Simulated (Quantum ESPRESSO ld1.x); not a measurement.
Results of a calculation; reference values are marked as such.
All-electron atom: Sm I in [Kr] 4d10 4f6 5s2 5p5.75 6s2 7s0.25 (fractional occupations, a model configuration). Code: ld1.x of Quantum ESPRESSO 7.5. Model: non-relativistic Kohn-Sham, LDA (Slater exchange, Perdew-Zunger correlation), spin-polarised, spherical densities, point nucleus; open shells are filled with parallel spins first; relativity is left out, which matters for an element this heavy.

Unscreened Slater integrals over Kohn-Sham orbitals (eV). They are taken over the spin-up orbitals. Empty in this configuration: 6p.

integral,value
"F0(7s,7s)",1.9463
"F0(7s,6s)",2.4649
"G0(7s,6s)",0.10318
"F0(7s,4f)",2.6219
"G3(7s,4f)",0.023625
"F0(7s,5p)",2.5902
"G1(7s,5p)",0.043290
"F0(7s,6p)",2.3978
"G1(7s,6p)",0.26487
"F0(6s,6s)",5.7542
"F0(6s,4f)",7.5315
"G3(6s,4f)",0.24653
"F0(6s,5p)",7.2152
"G1(6s,5p)",0.47912
"F0(6s,6p)",4.9146
"G1(6s,6p)",3.0400
"F0(4f,4f)",27.624
"F2(4f,4f)",12.860
"F4(4f,4f)",8.0156
"F6(4f,4f)",5.7518
"F0(4f,5p)",17.500
"F2(4f,5p)",6.0361
"G2(4f,5p)",3.2237
"G4(4f,5p)",2.4685
"F0(4f,6p)",5.8313
"F2(4f,6p)",0.57980
"G2(4f,6p)",0.14616
"G4(4f,6p)",0.13055
"F0(5p,5p)",14.605
"F2(5p,5p)",7.8451
"F0(5p,6p)",5.6566
"F2(5p,6p)",1.0990
"G0(5p,6p)",0.19708
"G2(5p,6p)",0.25987
"F0(6p,6p)",4.3881
"F2(6p,6p)",2.3409

Derived for the open shells (J is the average intra-shell exchange parameter used in DFT+U). 4f: F4/F2 = 0.623, F6/F2 = 0.447, J = (286 F2 + 195 F4 + 250 F6)/6435 = 1.038 eV. 5p: J = F2/5 = 1.569 eV.

The calculation behind this took 0.9 s of wall time on one thread (processor not recorded).
